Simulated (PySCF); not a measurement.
## Two-photon absorption: SMILES C1=C(C[S-])C=CN=C1, [C$_{6}$H$_{6}$NS]-, charge -1

Geometry:
```csv
atom,x (Å),y (Å),z (Å)
S1,-2.371,0.044,1.614
C2,-1.931,-0.525,-0.058
C3,-0.500,-0.169,-0.097
C4,-0.060,1.094,-0.519
C5,1.280,1.401,-0.459
N6,2.227,0.564,-0.037
C7,1.808,-0.633,0.371
C8,0.496,-1.046,0.356
H9,-2.526,0.011,-0.805
H10,-2.107,-1.602,-0.146
H11,-0.776,1.823,-0.874
H12,1.640,2.372,-0.786
H13,2.594,-1.300,0.715
H14,0.226,-2.034,0.702
```

Total charge -1.

The calculation used TDDFT B3LYP/def2-SVPD excited states, vertical, gas phase in PySCF 2.14.0. Geometry: GFN2-xTB.

For a gas-phase anion, states above the detachment energy (about 0.4 eV, taken as minus the energy of the highest occupied orbital) lie in the continuum and depend on the basis.

Task: How strongly do the lowest singlets absorb one photon, and two photons of half the energy?

Result: δ for parallel linear polarisation; σ at the peak of a Lorentzian of half width 0.1 eV, single beam; Ω is circular over linear.
```tsv
state	E (eV)	f	photon λ (nm)	δ (au)	σ (GM)	Ω	main
S1	2.65	0.001	934	0.61	0.00	1.50	HOMO−1→LUMO 1.00
S2	2.71	0.066	917	510	1.37	0.84	HOMO→LUMO 0.87, HOMO−1→LUMO+1 0.12
S3	2.93	0.001	845	11.5	0.04	1.50	HOMO→LUMO+1 1.00
S4	3.23	0.100	768	573	2.19	0.90	HOMO−1→LUMO+1 0.86, HOMO→LUMO 0.10
S5	3.69	0.045	672	299	1.49	0.98	HOMO→LUMO+2 0.87, HOMO→LUMO+4 0.10
```

Among these, the strongest one-photon state is S4, the strongest two-photon state S4.

Cost: the PySCF run behind this (14 atoms in its input) needed 67 s of wall time on one thread of Arm Neoverse V1. The host was shared with other jobs, which can slow a run.
